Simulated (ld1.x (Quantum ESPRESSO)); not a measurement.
Pseudopotential generation for actinium: PAW, PBE, scalar-relativistic.

Input for ld1.x (Quantum ESPRESSO) 7.5:

```
&input
   title='Ac', zed=89., rel=1, dft='PBE', iswitch=3,
   config='[Rn] 5f-2 6d1 7s2 7p0',
   nld=4, rlderiv=4.95, eminld=-5.0, emaxld=5.0, deld=0.02
 /
 &inputp
   pseudotype=3, lpaw=.true., tm=.true., lloc=-1, rcloc=3.85,
   nlcc=.true., new_core_ps=.true., rcore=2.30,
   which_augfun='PSQ', rmatch_augfun=2.15,
   file_pseudopw='Ac.UPF', file_wfcaegen='ae.wfc', file_wfcncgen='nc.wfc', file_beta='beta', file_chi='chi', file_wfcusgen='us.wfc'
 /
8
6S  1  0   2.00   0.00  2.00  2.35  0.0
7S  2  0   2.00   0.00  2.00  2.35  0.0
6P  2  1   6.00   0.00  2.55  3.10  0.0
7P  3  1   0.00   0.00  2.55  3.10  0.0
6D  3  2   1.00   0.00  3.65  4.30  0.0
6D  3  2   0.00   0.40  3.65  4.30  0.0
5F  4  3  -2.00  -0.05  3.55  4.55  0.0
5F  4  3  -2.00   2.10  3.55  4.55  0.0
 &test
   configts(1)='6s2 6p6 6d1 7s2 7p0'
 /
```

Command:

```bash
ld1.x < Ac.in > Ac.out
```

The program printed (shortened: banner, matrices, multipoles, cross overlaps and the repeated all-electron block are left out):

```
[... start of the log left out ...]
     s(5D/5D) =  1.000000  <r> =   0.9607  <r2> =    1.0495  r(max) =   0.8597
     s(4F/4F) =  1.000000  <r> =   0.3787  <r2> =    0.1688  r(max) =   0.3009
     s(6P/6P) =  1.000000  <r> =   1.9756  <r2> =    4.3956  r(max) =   1.7531
     s(6D/6D) =  1.000000  <r> =   3.5567  <r2> =   15.1206  r(max) =   2.6482
     s(7S/7S) =  1.000000  <r> =   4.3386  <r2> =   21.2421  r(max) =   3.7579
     s(7P/7P) =  1.000000  <r> =   6.3304  <r2> =   45.8454  r(max) =   5.2011

     ------------------------ End of All-electron run ------------------------

     --------------------- Generating PAW atomic setup --------------------

      Generating local potential from pseudized AE potential:
      Matching radius rcloc =   3.8500

      Local pseudo, rcloc= 3.805 Estimated cut-off energy=     1.67 Ry

      Computing core charge for nlcc:

       r > 2.31 : true rho core
      Core charge pseudized with two Bessel functions
      Integrated core pseudo-charge :   1.93
      Wfc-us  6S rcutus= 2.366  Estimated cut-off energy=     9.75 Ry
      Wfc-us  7S rcutus= 2.366  Estimated cut-off energy=    19.13 Ry
      Wfc-us  6P rcutus= 3.115  Estimated cut-off energy=     8.87 Ry
      Wfc-us  7P rcutus= 3.115  Estimated cut-off energy=    16.36 Ry
      Wfc-us  6D rcutus= 4.312  Estimated cut-off energy=     6.25 Ry
      Wfc-us  6D rcutus= 4.312  Estimated cut-off energy=    11.06 Ry
      Wfc-us  5F rcutus= 4.533  Estimated cut-off energy=     7.19 Ry
           3         762        1289  0.13860371764755350

 %%%%%%%%%%%%%%%%%%%%%%%%%%%%%%%%%%%%%%%%%%%%%%%%%%%%%%%%%%%%%%%%%%%%%%%%%%%%%%
     Error in routine compute_chi (1):
     n is too large
 %%%%%%%%%%%%%%%%%%%%%%%%%%%%%%%%%%%%%%%%%%%%%%%%%%%%%%%%%%%%%%%%%%%%%%%%%%%%%%

     stopping ...
```

The run stopped because near the origin the numerical χ = (ε − T − V_loc)φ did not join its small-r series within 0.05 bohr.

The run took about 0.18 s on one core of a shared server CPU.
